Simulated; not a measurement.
Geometry optimisation, DFT PBE, scalar-relativistic, plane waves, PAW.

input.yaml

```yaml
crystal:
  lattice:
    - [7.573114, 0.0, 0.0]
    - [3.786557, 6.558509, 0.0]
    - [0.0, 0.0, 16.036426]
  atoms:
    - { symbol: H, position: [0.1111111, 0.1111111, 0.062358] }
    - { symbol: H, position: [0.4444444, 0.1111111, 0.062358] }
    - { symbol: H, position: [0.7777778, 0.1111111, 0.062358] }
    - { symbol: H, position: [0.1111111, 0.4444444, 0.062358] }
    - { symbol: H, position: [0.4444444, 0.4444444, 0.062358] }
    - { symbol: H, position: [0.7777778, 0.4444444, 0.062358] }
    - { symbol: H, position: [0.1111111, 0.7777778, 0.062358] }
    - { symbol: H, position: [0.4444444, 0.7777778, 0.062358] }
    - { symbol: H, position: [0.7777778, 0.7777778, 0.062358] }
    - { symbol: C, position: [0.1111111, 0.1111111, 0.1309519] }
    - { symbol: C, position: [0.4444444, 0.1111111, 0.1309519] }
    - { symbol: C, position: [0.7777778, 0.1111111, 0.1309519] }
    - { symbol: C, position: [0.1111111, 0.4444444, 0.1309519] }
    - { symbol: C, position: [0.4444444, 0.4444444, 0.1309519] }
    - { symbol: C, position: [0.7777778, 0.4444444, 0.1309519] }
    - { symbol: C, position: [0.1111111, 0.7777778, 0.1309519] }
    - { symbol: C, position: [0.4444444, 0.7777778, 0.1309519] }
    - { symbol: C, position: [0.7777778, 0.7777778, 0.1309519] }
    - { symbol: C, position: [-0.1111111, 0.2222222, 0.163084] }
    - { symbol: C, position: [0.2222222, 0.2222222, 0.163084] }
    - { symbol: C, position: [0.5555556, 0.2222222, 0.163084] }
    - { symbol: C, position: [-0.1111111, 0.5555556, 0.163084] }
    - { symbol: C, position: [0.2222222, 0.5555556, 0.163084] }
    - { symbol: C, position: [0.5555556, 0.5555556, 0.163084] }
    - { symbol: C, position: [-0.1111111, 0.8888889, 0.163084] }
    - { symbol: C, position: [0.2222222, 0.8888889, 0.163084] }
    - { symbol: C, position: [0.5555556, 0.8888889, 0.163084] }
    - { symbol: C, position: [-0.1111111, 0.2222222, 0.2594805] }
    - { symbol: C, position: [0.2222222, 0.2222222, 0.2594805] }
    - { symbol: C, position: [0.5555556, 0.2222222, 0.2594805] }
    - { symbol: C, position: [-0.1111111, 0.5555556, 0.2594805] }
    - { symbol: C, position: [0.2222222, 0.5555556, 0.2594805] }
    - { symbol: C, position: [0.5555556, 0.5555556, 0.2594805] }
    - { symbol: C, position: [-0.1111111, 0.8888889, 0.2594805] }
    - { symbol: C, position: [0.2222222, 0.8888889, 0.2594805] }
    - { symbol: C, position: [0.5555556, 0.8888889, 0.2594805] }
    - { symbol: C, position: [0.0, 0.0, 0.2916127] }
    - { symbol: C, position: [0.3333333, 0.0, 0.2916127] }
    - { symbol: C, position: [0.6666667, 0.0, 0.2916127] }
    - { symbol: C, position: [0.0, 0.3333333, 0.2916127] }
    - { symbol: C, position: [0.3333333, 0.3333333, 0.2916127] }
    - { symbol: C, position: [0.6666667, 0.3333333, 0.2916127] }
    - { symbol: C, position: [0.0, 0.6666667, 0.2916127] }
    - { symbol: C, position: [0.3333333, 0.6666667, 0.2916127] }
    - { symbol: C, position: [0.6666667, 0.6666667, 0.2916127] }
    - { symbol: F, position: [0.3333333, 0.0, 0.3764196] }
    - { symbol: F, position: [0.6666667, 0.0, 0.3764196] }
    - { symbol: F, position: [0.0, 0.3333333, 0.3764196] }
    - { symbol: F, position: [0.3333333, 0.3333333, 0.3764196] }
    - { symbol: F, position: [0.6666667, 0.3333333, 0.3764196] }
    - { symbol: F, position: [0.0, 0.6666667, 0.3764196] }
    - { symbol: F, position: [0.3333333, 0.6666667, 0.3764196] }
    - { symbol: F, position: [0.6666667, 0.6666667, 0.3764196] }
    - { symbol: Ru, position: [0.2154206, 0.2394439, 0.4730746], spin: 1.0 }
magnetization:
  spin_polarized: true
basis:
  ecutwfc: 420.0
kpoints:
  mp_grid: { grid: [2, 2, 1] }
hamiltonian:
  xc: pbe
  pseudopotentials: { kind: paw, paw: { folder: soft_1 } }
scf:
  occupations: { method: fermi_dirac, width: 0.05 }
  lower_state_search: "off"
relax:
  f_tol: 0.03
  max_steps: 60
  adjacent_minimum: "off"
  constraints:
    - { sites: [0, 1, 2, 3, 4, 5, 6, 7, 8, 9, 10, 11, 12, 13, 14, 15, 16, 17, 18, 19, 20, 21, 22, 23, 24, 25, 26] }
```

Launched with:

```bash
$ dft run input.yaml --threads 4 --pin off --max-ram 10240MiB --backend cpu --events-out ev --progress --plain --runs-dir out
```

**Question.** Where does it end, and by what steps?

**Answer.** It converged. The force dipped under the threshold on the way, but the program's further checks kept it going. Limits of this set-up: coarse k mesh, thin slab, slab without dipole correction, a typed lattice constant that wasn't relaxed here. After 12 steps the energy has fallen by 1.093 eV; Ru54 moved furthest, 1.33 Å. Parted: F46–Ru54 (2.21 → 3.20 Å), F48–Ru54 (2.10 → 3.23 Å), F49–Ru54 (2.08 → 3.19 Å).

```json
{"step": "0", "energy less start (eV)": "0.0000", "largest force component (eV/Å)": "3.404", "accepted": "yes"}
{"step": "1", "energy less start (eV)": "-0.6967", "largest force component (eV/Å)": "1.484", "accepted": "yes"}
{"step": "2", "energy less start (eV)": "-0.9580", "largest force component (eV/Å)": "0.483", "accepted": "yes"}
{"step": "3", "energy less start (eV)": "-1.0017", "largest force component (eV/Å)": "0.269", "accepted": "yes"}
{"step": "4", "energy less start (eV)": "-1.0328", "largest force component (eV/Å)": "0.133", "accepted": "yes"}
{"step": "5", "energy less start (eV)": "-1.0560", "largest force component (eV/Å)": "0.131", "accepted": "yes"}
{"step": "6", "energy less start (eV)": "-1.0717", "largest force component (eV/Å)": "0.291", "accepted": "yes"}
{"step": "7", "energy less start (eV)": "-1.0712", "largest force component (eV/Å)": "0.528", "accepted": "no"}
{"step": "8", "energy less start (eV)": "-1.0854", "largest force component (eV/Å)": "0.072", "accepted": "yes"}
{"step": "9", "energy less start (eV)": "-1.0907", "largest force component (eV/Å)": "0.038", "accepted": "yes"}
{"step": "10", "energy less start (eV)": "-1.0923", "largest force component (eV/Å)": "0.094", "accepted": "yes"}
{"step": "11", "energy less start (eV)": "-1.0934", "largest force component (eV/Å)": "0.022", "accepted": "yes"}
{"step": "12", "energy less start (eV)": "-1.0934", "largest force component (eV/Å)": "0.023", "accepted": "yes"}
```

```xyz
54
Lattice="7.5731 0.0000 0.0000 3.7866 6.5585 0.0000 0.0000 0.0000 16.0364" Properties=species:S:1:pos:R:3
H 1.262 0.729 1.000
H 3.787 0.729 1.000
H 6.311 0.729 1.000
H 2.524 2.915 1.000
H 5.049 2.915 1.000
H 7.573 2.915 1.000
H 3.787 5.101 1.000
H 6.311 5.101 1.000
H 8.835 5.101 1.000
C 1.262 0.729 2.100
C 3.787 0.729 2.100
C 6.311 0.729 2.100
C 2.524 2.915 2.100
C 5.049 2.915 2.100
C 7.573 2.915 2.100
C 3.787 5.101 2.100
C 6.311 5.101 2.100
C 8.835 5.101 2.100
C 0.000 1.457 2.615
C 2.524 1.457 2.615
C 5.049 1.457 2.615
C 1.262 3.644 2.615
C 3.787 3.644 2.615
C 6.311 3.644 2.615
C 2.524 5.830 2.615
C 5.049 5.830 2.615
C 7.573 5.830 2.615
C 0.000 1.444 4.173
C 2.523 1.457 4.171
C 5.050 1.457 4.169
C 1.263 3.643 4.176
C 3.787 3.645 4.169
C 6.310 3.643 4.176
C 2.536 5.837 4.174
C 5.037 5.837 4.173
C 7.573 5.831 4.176
C 0.000 0.000 4.569
C 2.517 0.000 4.670
C 5.057 0.000 4.673
C 1.258 2.179 4.670
C 3.787 2.186 4.667
C 6.314 2.179 4.673
C 2.529 4.379 4.673
C 5.045 4.379 4.673
C 7.573 4.372 4.675
F 2.487 -0.002 6.055
F 5.085 0.002 6.053
F 1.242 2.155 6.055
F 3.790 2.188 6.051
F 6.328 2.154 6.052
F 2.544 4.403 6.053
F 5.029 4.403 6.052
F 7.573 4.372 6.054
Ru 2.578 1.448 8.907
```

Whether the end is a true minimum wasn't checked by a vibrational analysis.

Run time: 16 min on 4 threads of Arm Neoverse V2 (shared host), peak memory 4 GiB.
